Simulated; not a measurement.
Reaction (ligand exchange at a Ge–O bond): `CC[O][GeH]([CH3])[F]` + HBr → `[CH3][GeH]([F])[Br]` + `CCO`

Calculated with an electronic-structure code (gas phase, PBE0-D4/def2-TZVP geometries, no zero-point term in ΔE). CCSD(T)/CBS is the MP2 limit (def2-TZVPP, def2-QZVPP) plus CCSD(T) − MP2 in def2-TZVPP, frozen cores. DFT in def2-TZVPP. B3LYP here is the variant with VWN-RPA as its local correlation; programs differ in this. For Br, Ge outer-core shells are correlated without core-valence functions, which leaves a few kJ/mol of doubt a bond. Scalar relativity is left out up to krypton. Each species was taken in one conformer, which may not be the lowest.

```csv
species,B3LYP-D4 energy (Eh)
`CC[O][GeH]([CH3])[F]`,-2372.07174
HBr,-2574.79010
`[CH3][GeH]([F])[Br]`,-4791.75853
`CCO`,-155.11881
```

**Question.** Work out ΔE.

**Answer.** ΔE = (-4791.75853) + (-155.11881) − (-2372.07174) − (-2574.79010) = -0.01550 Eh = -9.7 kcal/mol. CCSD(T)/CBS gives -9.1 kcal/mol.

Largest T1 diagnostic among the species: 0.011.

In def2-TZVPP, CCSD(T) changes the Hartree–Fock value by +2.5 kcal/mol (the triples alone add +0.3 kcal/mol) and MP2 changes it by +1.9 kcal/mol.

Wall-clock times of runs on species here: PBE0-D4/def2-TZVP vibrational analysis (3 runs), 3.5 s to 1.7 min each. They ran on 2 to 4 threads of AMD EPYC 7R13 or Arm Neoverse V2 (where recorded). Some shared hosts; development build.
